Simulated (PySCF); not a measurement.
I2, charge +1, doublet, geometry from GFN2-xTB (a state made from the parent by changing its charge; the spin is typed, not shown lowest) (all electrons, no relativity). Base run: R2SCAN/6-311G** (PySCF).

Geometry (Å):
```xyz
2

I      0.0000     0.0000    -1.3110
I      0.0000     0.0000     1.3110
```
Charge +1, spin multiplicity 2.
Orbitals are unrestricted.
All else is at PySCF's defaults.
Base energy -13838.61027 Eh.

Variants of this job, named by their change:

| change | ΔE vs base (eV) | <S^2> | SCF cycles | outcome |
|---|---|---|---|---|
| base | 0.00 | 0.752 | 9 | converged |
| charge = 1; multiplicity = 6; reference = restricted open-shell | - | - | 50 | not converged |
| charge = 1; multiplicity = 4 | 1.60 | 3.755 | 9 | converged |
| charge = 3; multiplicity = 2 | 38.91 | 0.752 | 31 | converged |
| charge = 3; multiplicity = 2; reference = restricted open-shell | 38.93 | 0.750 | 10 | converged |
| charge = 1; multiplicity = 6 | 12.62 | 8.753 | 10 | converged |
| charge = 2; multiplicity = 1 | - | - | 50 | not converged |
| reference = restricted open-shell | - | - | 50 | not converged |
| charge = 1; multiplicity = 4; reference = restricted open-shell | 1.65 | 3.750 | 9 | converged |
| charge = 2; multiplicity = 3; reference = restricted open-shell | 15.63 | 2.000 | 9 | converged |
| charge = 0; multiplicity = 1 | -9.46 | 0.000 | 9 | converged |
| charge = 2; multiplicity = 3 | 15.59 | 2.004 | 9 | converged |

Open shells are given as the SCF converged; they aren't shown to be the lowest states, and a large step between rows can be another state.

All states are at the same geometry, so the differences are vertical. Another spin state of an ion may lie lower. Anions depend strongly on diffuse functions, and one that lies above the neutral species isn't bound at this level. A row whose <S^2> is well above S(S+1) is a mixture of spin states.
